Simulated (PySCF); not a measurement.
Ligands exchanged one at a time, Ge Cl-OCH3. All species are isolated molecules in the gas phase. One relaxed conformer stands for each flexible species; it need not be the lowest. Strings in code marks are SMILES.

The four lowest singlet excitations (Tamm–Dancoff). Level of theory: M06-2X/def2-TZVP // PBE0-D3(BJ)/def2-SVP (PySCF). Excitations are Tamm–Dancoff values on a coarser integration grid. The basis has no diffuse functions, so Rydberg states are missing or too high.

```csv
state,energy (eV),wavelength (nm),oscillator strength
S1,6.79,183,0.001
S2,6.91,179,0.000
S3,7.16,173,0.025
S4,7.27,171,0.042
```

### Question
Identify which member gives these states.
A. `C[O][Ge]([Cl])([Cl])[Cl]`
B. `[Cl][Ge]([Cl])([Cl])[Cl]`
C. `C[O][Ge]([Cl])([O]C)[O]C`
D. `C[O][Ge]([Cl])([Cl])[O]C` (C–O–Ge–Cl torsion 58°, Cl–Ge–O–C torsion 58°)

### Answer
A, `C[O][Ge]([Cl])([Cl])[Cl]`
